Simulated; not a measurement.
The numbers below are computed, except where a source is named.
How relativity changes the ionisation of the actinium ion Ac2+ ([Rn] 7s1) to Ac3+ ([Rn]). Spin-unpolarised spherical Kohn-Sham, BLYP, point nucleus unless stated (finite: rms radius 5.6697 fm), a radial shooting solver on a logarithmic mesh with Libxc functionals. A level marked "c x" has the speed of light scaled by that factor.

| level | E(Ac2+) (hartree) | E(Ac3+) (hartree) | IE (eV) | HOMO | <r> HOMO (bohr) |
|---|---|---|---|---|---|
| non-rel. | -23726.4093 | -23725.8203 | 16.027 | 7s | 4.044 |
| scalar-rel. | -25704.4680 | -25703.8197 | 17.640 | 7s | 3.700 |
| scalar-rel., finite nucleus | -25692.0545 | -25691.4066 | 17.629 | 7s | 3.702 |
| Dirac | -25786.7070 | -25786.0600 | 17.605 | 7s1/2 | 3.708 |
| Dirac, finite nucleus | -25774.0777 | -25773.4311 | 17.594 | 7s1/2 | 3.710 |
| Dirac, c x 0.85 | -26960.3940 | -26959.7112 | 18.578 | 7s1/2 | 3.534 |
| Dirac, c x 2 | -24154.6330 | -24154.0325 | 16.341 | 7s1/2 | 3.971 |
| Dirac, c x 10 | -23742.7283 | -23742.1388 | 16.039 | 7s1/2 | 4.041 |

NIST Atomic Spectra Database: 17.44 eV (semi-empirical). The relativistic part of the total energy of Ac2+ is -2048 hartree (Dirac, finite nucleus), 8.6 % of the non-relativistic value. Spin polarisation and multiplet splitting of open shells are left out at every level.

Beside tabulated values, note that relativity, absent from the non-relativistic runs, is large for the heavy elements, and spin-unpolarised runs miss the spin-polarisation part of the exchange energy of open shells, and scalar-relativistic runs lack spin-orbit coupling.

Cost: 16 timed runs behind this took 0.17 to 0.29 s of wall time each (median 0.25 s), on one thread of Arm Neoverse N1. The hosts were shared, so the times are rough.
